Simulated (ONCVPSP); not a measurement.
**Cm: one change to an ONCV potential, before and after**

ONCVPSP 4.0.1 input, shortened (lines: element, Z, core and valence counts, functional; n l f; lmax; l rc ep ncon nbas qcut; lloc lpopt rc5 dvloc0; l nproj debl; icmod fcfact rcfact), PBE, scalar-relativistic:

```
  Cm 96.00   14    4        4      upf
    1    0    2.00
    2    0    2.00
    2    1    6.00
    3    0    2.00
    3    1    6.00
    3    2   10.00
    4    0    2.00
    4    1    6.00
    4    2   10.00
    4    3   14.00
    5    0    2.00
    5    1    6.00
    5    2   10.00
    6    0    2.00
    5    3    7.00
    6    1    6.00
    6    2    1.00
    7    0    2.00
    3
    0    3.55    0.00    4    8    1.40
    1    2.80    0.00    3    6    5.10
    2    3.05    0.00    5    9    4.40
    3    1.35    0.00    4    9   13.70
    4    5    1.25    0.00
    0    1    2.00
    1    2    0.70
    2    2    2.30
    3    3    0.90
    3    1.75    1.15
```

In the p channel the program set the typed energies aside and used -0.954, 0.250 Ha.

Change: all radii but the core radius scaled by about 1.21 (s 4.32, p 3.40, d 3.70, f 1.64 bohr); local potential polynomial inside 1.52 bohr (lpopt 5, dvloc0 0 Ha). In the p channel the program set the typed energies aside and used -0.954, 0.050 Ha.

Cutoffs: the cutoffs (Ha) at which the residual kinetic energy of the hardest occupied pseudo-wave falls to 1 and 0.1 mHa per electron; they do not see the model core or the augmentation charge, which bear on the density cutoff. Errors are all-electron minus pseudo energies relative to the spin-unpolarised reference configuration.

**Question.** Predict the effect on cutoff, ghosts and configuration errors.

**Answer.** The potential gets softer (65 Ha and 74 Ha → 55 Ha and 63 Ha); the bound ghosts move from f, s to s; the lowest positive-energy flag moves from p at 13.1 eV to p at 70.8 eV; of the 3 tests that both files solve, the error grows in 3 and shrinks in 0 by more than 15 % and 0.3 meV (median size 4.8 → 47.6 meV). A larger radius leaves more room for a smooth pseudo-wave, so fewer plane waves are needed. More of the atom is replaced by a form fitted at one configuration, so other configurations suffer.

```csv
quantity,base,changed
"cutoff, loose",65 Ha,55 Ha
"cutoff, tight",74 Ha,63 Ha
loose cutoff by channel,"s 7.2 Ha, p 6.0 Ha, d 5.7 Ha, f 65 Ha","s 2.3 Ha, p 6.0 Ha, d 5.5 Ha, f 55 Ha"
bound ghosts,"s, f",s
GHOST(+) flags under 300 eV,"p at 13.1 eV, d at 110.5 eV",p at 70.8 eV
tests with a reliable result,3 of 4,3 of 4
"error for 5f7 6p6 6d1 7s1, meV [ΔE 7.14 eV]",-4.8,-48
"error for 5f7 6p6 6d1 7s0, meV [ΔE 19.97 eV]",-33,-165
"error for 5f7 6p6 6d2 7s0, meV [ΔE 9.30 eV]",+2.4,+3.2
"rms error of d²Exc/dni dnj with the model core, mHa",3.73,3.82
```

 A true bound ghost makes a file unfit for plane-wave use even where its test errors are small: the radial tests pick states by their node count and pass the ghost by.

Cost: of two timed runs behind this, the shorter took 8 s of wall time and the longer 9 s, on one thread (processor not recorded).
